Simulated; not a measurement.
All-electron atom: Si+ in [Ne] 3s1.75 3p1 4s0.25 (fractional occupations, a model configuration). Method: scalar-relativistic Kohn-Sham, r2SCAN, spin-unpolarised, spherical densities, finite nucleus; meta-GGA in the generalised Kohn-Sham scheme; Fermi nuclear charge, rms radius 3.1224 fm; computed with a radial shooting solver on a logarithmic mesh with Libxc functionals.

Local quantities along the radius. ELF = 1/(1 + alpha^2) is the electron localisation function; alpha = (tau - tau_W)/tau_unif compares the Pauli kinetic energy density with that of the uniform gas. tau is taken from the large components.

```
   r/bohr * ELF (the largest magnitude, 1, reaches the edge; | marks zero)
 0.004105 |                                                      *
 0.005388 |                                                      *
 0.007073 |                                                      *
 0.009284 |                                                      *
  0.01219 |                                                      *
  0.01599 |                                                      *
  0.02099 |                                                      *
  0.02756 |                                                      *
  0.03617 |                                                      *
  0.04748 |                                                      *
  0.06232 |                                                      *
   0.0818 |                                                    *
   0.1074 |                                              *
   0.1409 |                        *
    0.185 |          *
   0.2428 |                *
   0.3162 |                                   *
    0.415 |                                             *
   0.5447 |                                               *
    0.715 |                                         *
   0.9385 |               *
    1.232 |   *
    1.617 |                         *
    2.122 |                                             *
    2.786 |                                   *
    3.656 |    *
    4.799 |*
      6.3 |      *
    8.269 |                                           *
    10.85 |                                                   *
    14.25 |                                                   *
```

On this mesh the ELF has minima near r = 0.18, 1.2, 4.8 bohr, which separate the shells, and maxima near 0.54 (0.87), 2.1 (0.83).

The run behind this took 0.12 s of wall time on one thread of AMD EPYC 7R43. The host was shared with other jobs, which can slow a run.
